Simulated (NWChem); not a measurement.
```csv
,SMILES,formula,geometry optimised at
A,CC[SiH](Cl)F,C2H6ClFSi,PBE-D3(BJ)/def2-SVP
B,CB(O)O[SiH3],CH7BO2Si,PBE0/def2-SVP
C,C=CCC=C,C5H8,PBE0/def2-SVP
D,O=C=[N][AlH2],CH2AlNO,PBE-D3(BJ)/def2-SVP
```

Q: Rank by dipole moment, lowest first, as NWChem gives it at TPSS/6-31+G*. Flexible species stand in one conformer each, which need not be the lowest.

A: C (0.30 D), B (1.57 D), D (2.18 D), A (2.45 D)
